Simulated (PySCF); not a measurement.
Intended: HCdI, singlet, at a GFN2-xTB geometry (such geometries of metal compounds can be far from the true shape) (core potentials on Cd, I), PySCF with CAMB3LYP/def2-SVPD.

Here is a job for PySCF.
```python
from pyscf import gto, scf, dft

mol = gto.Mole()
mol.atom = '''
    Cd   -1.152830   -0.694178   -0.116604
    H    -2.545147   -1.471602   -0.248306
    I     1.092094    0.656456    0.110289
'''
mol.basis = 'def2-svpd'
mol.ecp = {'Cd': 'def2-svpd', 'I': 'def2-svpd'}
mol.charge = 0
mol.spin = 0
mol.verbose = 4
mol.build()

mf = dft.RKS(mol)
mf.xc = 'camb3lyp'
mf.omega = 0.6236
mf.kernel()
```

It wrote (shortened):

```
PySCF version 2.14.0

[INPUT] verbose = 4
[INPUT] num. atoms = 3
[INPUT] num. electrons = 46
[INPUT] charge = 0
[INPUT] spin (= nelec alpha-beta = 2S) = 0
[INPUT] symmetry False subgroup None
[INPUT] Mole.unit = angstrom
[INPUT] Symbol           X                Y                Z      unit          X                Y                Z       unit  Magmom
[INPUT]  1 Cd    -1.152830000000  -0.694178000000  -0.116604000000 AA   -2.178532968182  -1.311806301698  -0.220349625029 Bohr   0.0
[INPUT]  2 H     -2.545147000000  -1.471602000000  -0.248306000000 AA   -4.809630776758  -2.780924744362  -0.469230335086 Bohr   0.0
[INPUT]  3 I      1.092094000000   0.656456000000   0.110289000000 AA    2.063758562281   1.240522052827   0.208416004552 Bohr   0.0

nuclear repulsion = 110.357530807865
number of shells = 29
number of NR pGTOs = 140
number of NR cGTOs = 77
basis = def2-svpd
ecp = {'Cd': 'def2-svpd', 'I': 'def2-svpd'}

******** <class 'pyscf.dft.rks.RKS'> ********
method = RKS
initial guess = minao
damping factor = 0
level_shift factor = 0
DIIS = <class 'pyscf.scf.diis.CDIIS'>
diis_start_cycle = 1
diis_space = 8
diis_damp = 0
SCF conv_tol = 1e-09
SCF conv_tol_grad = None
SCF max_cycles = 50
direct_scf = True
direct_scf_tol = 1e-13
XC library pyscf.dft.libxc version 7.1.2
    S. Lehtola, C. Steigemann, M. J. T. Oliveira, and M. A. L. Marques,  SoftwareX 7, 1–5 (2018)
XC functionals = camb3lyp
    T. Yanai, D. P. Tew, and N. C. Handy,  Chem. Phys. Lett. 393, 51 (2004)
radial grids:
    Treutler-Ahlrichs [JCP 102, 346 (1995); DOI:10.1063/1.469408] (M4) radial grids

becke partition: Becke, JCP 88, 2547 (1988); DOI:10.1063/1.454033
pruning grids: <function nwchem_prune>
grids dens level: 3
symmetrized grids: False
atomic radii adjust function: <function treutler_atomic_radii_adjust>
small_rho_cutoff = 0
Set gradient conv threshold to 3.16228e-05
Initial guess from minao.
tot grids = 54160
init E= -419.767165613062
  HOMO = -1.27864924957809  LUMO = -0.981397495422282  gap/eV = 8.08863
cycle= 1 E= -463.958434702017  delta_E= -44.2  |g|= 3.21  |ddm|= 9.75
  HOMO = -0.00626796608661245  LUMO = 0.0264311991569457  gap/eV = 0.88979
cycle= 2 E= -460.981646474696  delta_E= 2.98  |g|= 3.72  |ddm|= 9.51
  HOMO = -0.255266263578086  LUMO = -0.085401694293556  gap/eV = 4.62225
cycle= 3 E= -465.676888854924  delta_E= -4.7  |g|= 0.911  |ddm|= 5.69
  HOMO = -0.2796693146203  LUMO = -0.0584115613773184  gap/eV = 6.02073
cycle= 4 E= -466.025270891377  delta_E= -0.348  |g|= 0.338  |ddm|= 1.98
  HOMO = -0.305681024817534  LUMO = -0.00621366540321524  gap/eV = 8.14892
cycle= 5 E= -466.047228569926  delta_E= -0.022  |g|= 0.0956  |ddm|= 0.498
  HOMO = -0.323461517605681  LUMO = -0.00379700421139702  gap/eV = 8.69851
cycle= 6 E= -466.049652206418  delta_E= -0.00242  |g|= 0.0269  |ddm|= 0.134
  HOMO = -0.332000650026996  LUMO = -0.00378449914710004  gap/eV = 8.93122
cycle= 7 E= -466.049956951197  delta_E= -0.000305  |g|= 0.00911  |ddm|= 0.0739
  HOMO = -0.330426921739921  LUMO = -0.00399357230227192  gap/eV = 8.88270
cycle= 8 E= -466.04997431174  delta_E= -1.74e-05  |g|= 0.00141  |ddm|= 0.0153
  HOMO = -0.330153337384284  LUMO = -0.00387926694645236  gap/eV = 8.87837
cycle= 9 E= -466.049975024413  delta_E= -7.13e-07  |g|= 0.000477  |ddm|= 0.00416
  HOMO = -0.330057470134869  LUMO = -0.00394288695201359  gap/eV = 8.87403
cycle= 10 E= -466.049975116508  delta_E= -9.21e-08  |g|= 8.12e-05  |ddm|= 0.000929
  HOMO = -0.330060885923923  LUMO = -0.00394131019628397  gap/eV = 8.87417
cycle= 11 E= -466.049975120366  delta_E= -3.86e-09  |g|= 1.61e-05  |ddm|= 0.000226
  HOMO = -0.330060877261197  LUMO = -0.00394131363403218  gap/eV = 8.87417
cycle= 12 E= -466.049975120585  delta_E= -2.19e-10  |g|= 3.72e-06  |ddm|= 5.07e-05
  HOMO = -0.330060765691417  LUMO = -0.00394136626337405  gap/eV = 8.87416
Extra cycle  E= -466.049975120599  delta_E= -1.41e-11  |g|= 1.72e-06  |ddm|= 1.07e-05
converged SCF energy = -466.049975120599
```

Task: Why isn't this the intended calculation, and what should change?

Result: Omega was given in inverse ångström, but PySCF reads inverse bohr. The run ends without an error, but with the wrong result: -466.04998 Eh against -466.03866 Eh for the correct input (-7.10 kcal/mol). Mend: drop the line or give bohr^-1.
```diff
 mf.xc = 'camb3lyp'
-mf.omega = 0.6236
 mf.kernel()
```
